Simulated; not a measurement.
Species: Ge V. Configuration: [Ar] 3d10 (the NIST ground configuration). Calculated with a radial shooting solver on a logarithmic mesh with Libxc functionals: non-relativistic Kohn-Sham, PBE, spin-polarised, spherical densities, point nucleus.

Normalised radial functions P(r) = r R(r), r in bohr:

r	3s	3p	3d
0.002645	0.1044	0.0024	0.0000
0.003914	0.1481	0.0052	0.0000
0.005793	0.2059	0.0110	0.0001
0.008573	0.2772	0.0231	0.0003
0.01259	0.3533	0.0467	0.0008
0.01863	0.4173	0.0929	0.0024
0.02757	0.4265	0.1764	0.0070
0.0408	0.3177	0.3126	0.0198
0.06038	0.0335	0.4987	0.0531
0.08864	-0.3860	0.6720	0.1294
0.1312	-0.7304	0.6839	0.2883
0.1942	-0.5814	0.3189	0.5562
0.2873	0.2434	-0.4451	0.8917
0.4252	1.1823	-1.1792	1.1392
0.6243	1.3588	-1.2988	1.1178
0.9239	0.7873	-0.8154	0.8238
1.367	0.2270	-0.2836	0.4364
2.024	0.0269	-0.0461	0.1466
2.995	0.0009	-0.0025	0.0241
4.397	0.0000	0.0000	0.0014

3s: eigenvalue -211.75 eV, 2 radial nodes at r = 0.0625, 0.261 bohr, <r> = 0.634 bohr, 90 % of the charge inside 0.948 bohr. 3p: eigenvalue -163.14 eV, 1 radial node at r = 0.233 bohr, <r> = 0.650 bohr, 90 % of the charge inside 0.998 bohr. 3d: eigenvalue -78.549 eV, 0 radial nodes, <r> = 0.714 bohr, 90 % of the charge inside 1.20 bohr.

The calculation behind this took 0.19 s of wall time on one thread of Arm Neoverse N1. The host was shared with other jobs.
